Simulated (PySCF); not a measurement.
All runs: PySCF with density fitting, gas phase, non-relativistic, closed shells, each molecule at its own PBE0-D3(BJ)/def2-SVP geometry. Shieldings use GIAOs. BP86: no exact exchange; wB97X-D: range-separated exact exchange.

Mean 1H shielding (ppm):

| molecule | BP86/pcSseg-1 | wB97X-D/pcSseg-1 |
| --- | --- | --- |
| BCCOC | 27.08 | 27.43 |
| CB(C)CO | 29.72 | 29.94 |
| CC1=C[SiH2]C=C1 | 26.88 | 27.06 |
| C#CC1C[SiH2]C1 | 28.67 | 28.92 |
| CBOCC | 29.16 | 29.35 |
| C#C[SiH]1CCC1 | 29.10 | 29.36 |
| CC(C)BP | 29.01 | 29.24 |
| BOCCC | 28.52 | 28.75 |
| C=CC#CC[SiH3] | 27.11 | 27.30 |
| [SiH3]CC=C1C=C1 | 26.86 | ? |

Q: Predict the missing value of `[SiH3]CC=C1C=C1` from the other molecules.

A: The functional change moves the other 9 molecules by +0.23 ppm on average (standard deviation 0.05), which puts `[SiH3]CC=C1C=C1` at 26.86 + 0.23 = 27.09 ppm. A straight line through the pairs, y = 0.995x + 0.38, gives 27.10 ppm. The run gave 27.05 ppm: the mean change misses by 0.04, the line by 0.05 ppm.

Q: Which of the two rules would one have trusted beforehand?

A: Leaving out each listed molecule in turn and predicting it from the rest, the mean change misses by 0.040 ppm on average and the line by 0.049; so the mean change, and for `[SiH3]CC=C1C=C1` it was the closer one.

Q: How even is the effect, and which conclusions about the order would change?

A: Among the 9 molecules with both values given it runs from +0.18 ppm for `CC1=C[SiH2]C=C1` to +0.35 ppm for `BCCOC`; `[SiH3]CC=C1C=C1` moves by +0.19 ppm, inside this range. The change is of one sign for all of them. Of the 36 pairs among the 9, 2 change order, the widest-spaced at BP86/pcSseg-1 being `CBOCC` and `C#C[SiH]1CCC1`, 0.06 ppm apart there.

The figures describe these molecules alone; neither level is taken as the truth.

Wall times with 14 to 15 atoms in the input: wB97X-D/pcSseg-1 NMR shielding (10 runs), 11 to 34 s each; BP86/pcSseg-1 NMR shielding (10 runs), 12 to 33 s each. They ran on one thread of various Arm Neoverse and Intel Xeon processors. The times give a sense of scale, and aren't a controlled comparison. The hosts were shared with other jobs.
